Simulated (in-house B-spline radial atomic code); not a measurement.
# Ionising Md8+ with different functionals

Computed with a radial B-spline atomic code at the basis-set limit: four-component Dirac-Coulomb Hamiltonian, Fermi nucleus of rms radius 5.89206 fm, spin-restricted, spherical fractional occupations for the functionals, and exact exchange of hybrids averaged over the configuration. The ionisation energy is the difference of two self-consistent energies, [Rn] 5f7 → [Rn] 5f6, without Breit or QED terms; ε is the level of the shell that loses the electron (mean over j). The electron is taken from both j subshells in proportion to 2j + 1, so the result is a j average, not the step between ground levels.

```json
{"method": "PBE0", "rung": "global hybrid", "ΔSCF (eV)": "142.27", "-ε(5f) (eV)": "134.60"}
{"method": "BHandHLYP", "rung": "global hybrid", "ΔSCF (eV)": "141.73", "-ε(5f) (eV)": "137.40"}
{"method": "B97-1", "rung": "global hybrid", "ΔSCF (eV)": "142.26", "-ε(5f) (eV)": "134.05"}
{"method": "wB97X", "rung": "range-separated hybrid", "ΔSCF (eV)": "142.13", "-ε(5f) (eV)": "136.90"}
```

Question: Among the functionals, which spreads more, the ΔSCF values or the orbital energies?

Answer: The orbital energies: ΔSCF values span about 0.54 eV and the orbital energies 3.35 eV; here energy differences depend much less on the functional than eigenvalues do.

Question: How do they compare with the NIST value?

Answer: NIST lists 144 eV ± 2.2 (tabulated theory, ground level to ground level). Errors run from -2.17 to -1.63 eV; all lie within about twice that uncertainty, so the table can't rank the methods.

Run times: 4 timed runs behind this took 4.9 to 17 s of wall time each, on one thread (processor not recorded).
